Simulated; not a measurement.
Program: an electronic-structure code. Geometries: PBE0-D4/def2-TZVP. ΔE: electronic, gas phase. CBS: MP2 limit from def2 TZ/QZ plus the TZ coupled-cluster correction, frozen cores. DFT in def2-TZVPP. Elements past krypton have def2 core potentials. For Sn outer-core shells are correlated without core-valence functions, which leaves a few kJ/mol of doubt a bond. One conformer a species, not always the lowest.

Reaction (stannylene formation by 1,1-elimination): `C[O][Sn]([CH3])([F])[Si](C)(C)C` → `C[O][Sn][F]` + `C[Si](C)(C)C`

```csv
level,ΔE (kcal/mol)
B97M-V,-7.7
r2SCAN0-D4,-4.5
ωB97M-V,-7.2
LC-ωPBE,-4.7
RPA@PBE/def2-TZVPP,-6.3
CCSD(T)/def2-SVP,-5.9
CCSD/def2-TZVPP,-5.7
SCS-MP2/def2-QZVPP,-7.2
```

Q: What does CCSD(T)/CBS give? (Best estimate.)

A: the program gave: -4.2 kcal/mol. The listed levels differ from it by -3.5, -0.3, -3.0, -0.5, -2.1, -1.7, -1.5, -3.0 kcal/mol.

Largest T1 diagnostic among the species: 0.017.

The D4 term adds +5.1 kcal/mol with B3LYP and +3.1 kcal/mol with PBE0; it sums over pairs of atoms, weighted by their polarisabilities, and B3LYP, whose exchange is more repulsive, gets the larger term. From r2SCAN to r2SCAN0 (25 % exact exchange), in def2-TZVPP and without D4, ΔE moves by +1.5 kcal/mol. In def2-TZVPP, CCSD(T) changes the Hartree–Fock value by +7.3 kcal/mol (the triples alone add +1.3 kcal/mol) and MP2 changes it by +6.8 kcal/mol.

B3LYP here is the variant with VWN-RPA as its local correlation; programs differ in this.

CCSD(T)/CBS has its own doubt, a few kJ/mol and more with outer-core shells, so smaller differences from it don't rank the levels.

Wall times of runs on species here (7 to 24 atoms): LC-wPBE/def2-TZVPP single point (3 runs), 2.6 to 8.5 s each on 2 to 6 threads, plus one NVIDIA H100 GPU for 2 of the runs; PBE0-D4/def2-TZVP vibrational analysis, 2.2 min on 2 threads. The processor was AMD EPYC 7R13 (where recorded). Some hosts and some GPUs were shared, and the program was a development build.
